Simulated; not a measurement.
`CNB(C)[SiH3]` + `CBF` → `CB(C)[SiH3]` + `CNBF`  (redistribution)

Isolated molecules relaxed with PBE0-D4/def2-TZVP; ΔE leaves out vibrations. CBS: MP2 limit from def2 TZ/QZ plus the TZ coupled-cluster correction, frozen cores. This one scheme is used for every species. Functionals use def2-TZVPP. B3LYP here is the variant with VWN-RPA as its local correlation; programs differ in this. HSE06 is defined as in plane-wave codes. One conformer a species, not always the lowest.

`CNB(C)[SiH3]`:

Cartesian coordinates in Å:
```
C 1.235 -1.851 0.171
N 0.940 -0.498 -0.245
B -0.202 0.266 -0.013
C -1.450 -0.251 0.795
Si -0.195 2.141 -0.786
H 2.117 -1.883 0.819
H 0.394 -2.263 0.725
H 1.424 -2.498 -0.690
H 1.689 -0.081 -0.776
H -2.345 -0.214 0.164
H -1.660 0.421 1.634
H -1.372 -1.265 1.197
H -1.328 2.367 -1.731
H -0.315 3.186 0.274
H 1.067 2.424 -1.538
```

`CBF`:

```xyz
7

C     0.466   -0.490    0.124
B    -0.580    0.622   -0.158
F    -1.876    0.343   -0.168
H     0.030   -1.475    0.298
H     1.075   -0.212    0.992
H     1.172   -0.555   -0.711
H    -0.287    1.767   -0.377
```

`CB(C)[SiH3]`:

Cartesian coordinates in Å:
```
C 0.224 1.288 -1.003
B -0.121 0.145 0.003
C -1.268 0.322 1.047
Si 0.983 -1.560 -0.046
H 1.254 1.309 -1.365
H -0.398 1.069 -1.887
H -0.072 2.285 -0.664
H -1.824 -0.591 1.273
H -0.761 0.591 1.988
H -1.963 1.136 0.824
H 2.281 -1.304 0.649
H 0.344 -2.729 0.624
H 1.319 -1.961 -1.444
```

`CNBF`:

```xyz
9

C    -0.506   -0.120    1.030
N    -0.040   -0.423   -0.301
B     0.677    0.430   -1.128
F     1.043    0.005   -2.345
H    -0.080   -0.801    1.773
H    -0.205    0.895    1.292
H    -1.597   -0.177    1.100
H    -0.270   -1.345   -0.638
H     0.979    1.536   -0.782
```

| level | ΔE (kJ/mol) | difference from CCSD(T)/CBS |
| --- | --- | --- |
| LDA (SPW92) | 16.2 | 0.8 |
| PBE-D4 | 15.8 | 0.4 |
| revPBE-D4 | 16.4 | 1.0 |
| BLYP-D4 | 15.6 | 0.2 |
| r2SCAN-D4 | 12.3 | -3.1 |
| B97M-V | 11.9 | -3.5 |
| PBE0-D4 | 13.7 | -1.7 |
| r2SCANh-D4 | 12.0 | -3.4 |
| r2SCAN0-D4 | 11.5 | -3.9 |
| HSE06-D4 | 13.7 | -1.7 |
| BHLYP-D4 | 11.1 | -4.3 |
| CAM-B3LYP-D4 | 13.4 | -2.0 |
| ωB97X-V | 13.3 | -2.1 |
| B2PLYP | 14.1 | -1.3 |
| PBE-QIDH | 13.8 | -1.6 |
| PBE | 14.5 | -0.9 |
| revPBE | 13.3 | -2.1 |
| BLYP | 13.1 | -2.3 |
| r2SCAN | 11.8 | -3.6 |
| B3LYP | 11.9 | -3.5 |
| r2SCANh | 11.4 | -4.0 |
| r2SCAN0 | 10.9 | -4.5 |
| HSE06 | 12.6 | -2.8 |
| BHLYP | 9.7 | -5.7 |
| LC-ωPBE | 12.8 | -2.6 |
| RPA@PBE/def2-TZVPP | 17.9 | 2.5 |
| HF/def2-SVP | 5.6 | -9.8 |
| MP2/def2-SVP | 18.4 | 3.0 |
| CCSD/def2-SVP | 16.3 | 0.9 |
| CCSD(T)/def2-SVP | 18.7 | 3.3 |
| MP2/def2-TZVPP | 17.0 | 1.6 |
| SCS-MP2/def2-TZVPP | 15.5 | 0.1 |
| CCSD/def2-TZVPP | 13.9 | -1.5 |
| CCSD(T)/def2-TZVPP | 16.3 | 0.9 |
| HF/def2-QZVPP | 4.5 | -10.9 |
| MP2/def2-QZVPP | 16.5 | 1.1 |
| SCS-MP2/def2-QZVPP | 14.9 | -0.5 |
| HF/CBS(def2) | 4.5 | -10.9 |
| MP2/CBS(def2) | 16.0 | 0.6 |
| CCSD/CBS(def2) | 12.9 | -2.5 |
| CCSD(T)/CBS | 15.4 | 0 |

Largest T1 diagnostic among the species: 0.013.

From BLYP to BHLYP (50 % exact exchange), in def2-TZVPP and without D4, ΔE moves by −3.4 kJ/mol. At CCSD(T), def2-SVP lies +3.3 kJ/mol from the extrapolated value and def2-TZVPP +0.9 kJ/mol. Leaving LDA and LC-ωPBE aside and taking each functional with its dispersion term where it has one, the values spread over 5.2 kJ/mol, from BHLYP-D4 to revPBE-D4.

CCSD(T)/CBS has its own doubt, a few kJ/mol and more with outer-core shells, so smaller differences from it don't rank the levels.

Wall-clock times of runs on species here (7 to 15 atoms): revPBE-D4/def2-TZVPP single point (4 runs), 1.1 to 2.9 s each on 2 to 4 threads; BHLYP-D4/def2-TZVPP single point (4 runs), 1.3 to 4 s each on 2 to 4 threads; CCSD(T)/def2-SVP single point (4 runs), 1.3 to 9.5 s each on 2 to 4 threads; r2SCANh-D4/def2-TZVPP single point (4 runs), 2.1 to 7 s each on 2 to 4 threads; CCSD(T)/def2-QZVPP single point (2 runs), 10 to 14 s each on one NVIDIA H100 GPU, with 2 threads; PBE0-D4/def2-TZVP vibrational analysis (4 runs), 48 s to 4.3 min each on 2 to 4 threads. They ran on AMD EPYC 7R13 or Arm Neoverse V2 (where recorded). Some hosts and some GPUs were shared, and the program was a development build.
